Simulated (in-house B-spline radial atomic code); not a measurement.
Whole-atom quantities along the 39-electron series, configuration [Kr] 4d3. Breit and QED terms are first order and not part of the total energy; the density at the nucleus is averaged over the nuclear charge. Computed with a radial B-spline atomic code at the basis-set limit: Dirac-Hartree-Fock, average of the configuration, finite nuclei.

For ions that NIST doesn't list, the configuration is carried over from the isoelectronic series.

```json
{"ion": "Bh68+", "Z": "107", "E/Z² (Eh)": "-3.2946", "Σ<r²> (bohr²)": "1.0453", "n(0)/Z³ (bohr⁻³)": "15.398", "Lamb diamagnetic shielding (ppm)": "15961.2", "repulsion over attraction": "0.060374", "Breit energy (eV)": "1675.6", "vacuum polarisation (eV)": "-566.9", "Dirac less non-relativistic energy (Eh)": "-5000.01"}
{"ion": "Hs69+", "Z": "108", "E/Z² (Eh)": "-3.3117", "Σ<r²> (bohr²)": "1.0179", "n(0)/Z³ (bohr⁻³)": "16.359", "Lamb diamagnetic shielding (ppm)": "16274", "repulsion over attraction": "0.059492", "Breit energy (eV)": "1736.2", "vacuum polarisation (eV)": "-605.55", "Dirac less non-relativistic energy (Eh)": "-5244.43"}
{"ion": "Mt70+", "Z": "109", "E/Z² (Eh)": "-3.329", "Σ<r²> (bohr²)": "0.9914", "n(0)/Z³ (bohr⁻³)": "17.246", "Lamb diamagnetic shielding (ppm)": "16594", "repulsion over attraction": "0.058622", "Breit energy (eV)": "1798.68", "vacuum polarisation (eV)": "-646.23", "Dirac less non-relativistic energy (Eh)": "-5498.64"}
{"ion": "Ds71+", "Z": "110", "E/Z² (Eh)": "-3.3466", "Σ<r²> (bohr²)": "0.96577", "n(0)/Z³ (bohr⁻³)": "18.242", "Lamb diamagnetic shielding (ppm)": "16924.5", "repulsion over attraction": "0.057754", "Breit energy (eV)": "1863.33", "vacuum polarisation (eV)": "-690.15", "Dirac less non-relativistic energy (Eh)": "-5764.78"}
{"ion": "Rg72+", "Z": "111", "E/Z² (Eh)": "-3.3647", "Σ<r²> (bohr²)": "0.94098", "n(0)/Z³ (bohr⁻³)": "19.401", "Lamb diamagnetic shielding (ppm)": "17266.9", "repulsion over attraction": "0.056885", "Breit energy (eV)": "1930.31", "vacuum polarisation (eV)": "-737.87", "Dirac less non-relativistic energy (Eh)": "-6043.91"}
{"ion": "Cn73+", "Z": "112", "E/Z² (Eh)": "-3.3831", "Σ<r²> (bohr²)": "0.91698", "n(0)/Z³ (bohr⁻³)": "20.589", "Lamb diamagnetic shielding (ppm)": "17619.5", "repulsion over attraction": "0.056021", "Breit energy (eV)": "1999.55", "vacuum polarisation (eV)": "-788.82", "Dirac less non-relativistic energy (Eh)": "-6335.27"}
{"ion": "Fl75+", "Z": "114", "E/Z² (Eh)": "-3.4212", "Σ<r²> (bohr²)": "0.87124", "n(0)/Z³ (bohr⁻³)": "23.255", "Lamb diamagnetic shielding (ppm)": "18361.5", "repulsion over attraction": "0.054302", "Breit energy (eV)": "2145.5", "vacuum polarisation (eV)": "-902.76", "Dirac less non-relativistic energy (Eh)": "-6959.02"}
{"ion": "Mc76+", "Z": "115", "E/Z² (Eh)": "-3.4409", "Σ<r²> (bohr²)": "0.84943", "n(0)/Z³ (bohr⁻³)": "24.804", "Lamb diamagnetic shielding (ppm)": "18753.3", "repulsion over attraction": "0.053442", "Breit energy (eV)": "2222.53", "vacuum polarisation (eV)": "-966.84", "Dirac less non-relativistic energy (Eh)": "-7293.37"}
{"ion": "Lv77+", "Z": "116", "E/Z² (Eh)": "-3.461", "Σ<r²> (bohr²)": "0.82829", "n(0)/Z³ (bohr⁻³)": "26.393", "Lamb diamagnetic shielding (ppm)": "19158.1", "repulsion over attraction": "0.052588", "Breit energy (eV)": "2302.29", "vacuum polarisation (eV)": "-1035.35", "Dirac less non-relativistic energy (Eh)": "-7642.52"}
{"ion": "Ts78+", "Z": "117", "E/Z² (Eh)": "-3.4817", "Σ<r²> (bohr²)": "0.8078", "n(0)/Z³ (bohr⁻³)": "28.163", "Lamb diamagnetic shielding (ppm)": "19579.1", "repulsion over attraction": "0.051733", "Breit energy (eV)": "2385.12", "vacuum polarisation (eV)": "-1109.69", "Dirac less non-relativistic energy (Eh)": "-8008.64"}
{"ion": "Og79+", "Z": "118", "E/Z² (Eh)": "-3.5029", "Σ<r²> (bohr²)": "0.78792", "n(0)/Z³ (bohr⁻³)": "30.074", "Lamb diamagnetic shielding (ppm)": "20016.6", "repulsion over attraction": "0.050878", "Breit energy (eV)": "2471.12", "vacuum polarisation (eV)": "-1189.98", "Dirac less non-relativistic energy (Eh)": "-8392.08"}
```

Problem. With what power of Z does the column «Breit energy (eV)» change over this range?

Solution. A fit of the logarithm of its size against log Z from Z = 107 to 118 has slope 3.97.

Run times: 22 timed runs behind this needed 0.04 to 1.2 s of wall time each (median 0.33 s), on one thread (processor not recorded).
